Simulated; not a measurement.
Neutral astatine inside a hard spherical wall (all orbitals vanish at R), configuration held at [Hg] 6p5 and not refilled when levels cross. All-electron calculation, scalar-relativistic Kohn-Sham, PBEsol, spin-polarised, spherical densities, finite nucleus; open shells are filled with parallel spins first (spin-orbit coupling, left out, can overturn this in heavy ions); Fermi nuclear charge, rms radius 5.5391 fm. Program: a radial shooting solver on a logarithmic mesh with Libxc functionals. Eigenvalues in eV for spin up, with the zero of energy where the potential of the charges vanishes at infinity; a dash marks a level that is unbound or too diffuse for the functional's potential to be trusted. A positive occupied level is held by the wall or, in an anion where self-interaction has pushed it up, behind a barrier. The pressure on the wall is -dE/dV.

R (bohr)  E (hartree)  kinetic (hartree)    e(5p)    e(5d)    e(6s)   e(6p)  e(7s, empty)  e(6d, empty)  pressure (GPa)
free      -22854.0182          26087.977  -116.80  -39.644  -19.640  -6.955             -             -               0
20        -22854.0182          26087.977  -116.80  -39.644  -19.640  -6.955             -             -        < 0.0001
15        -22854.0182          26087.977  -116.80  -39.644  -19.640  -6.955        -0.649         1.066        < 0.0001
12        -22854.0181          26087.977  -116.80  -39.643  -19.639  -6.955        -0.528         1.380        0.000175
10        -22854.0180          26087.979  -116.79  -39.633  -19.630  -6.946        -0.240         1.785         0.00415
7         -22854.0100          26088.047  -116.45  -39.297  -19.343  -6.672         1.907         3.526           0.540
3         -22850.9398          26101.770  -96.666  -20.725   -0.953  17.592        78.266        46.343            1420
2.5       -22846.0917          26121.083  -81.722   -6.640   18.783  43.939        146.22        84.654            5990

Timing: 8 timed runs behind this took 0.26 to 0.3 s of wall time each (median 0.28 s), on one thread (processor not recorded).
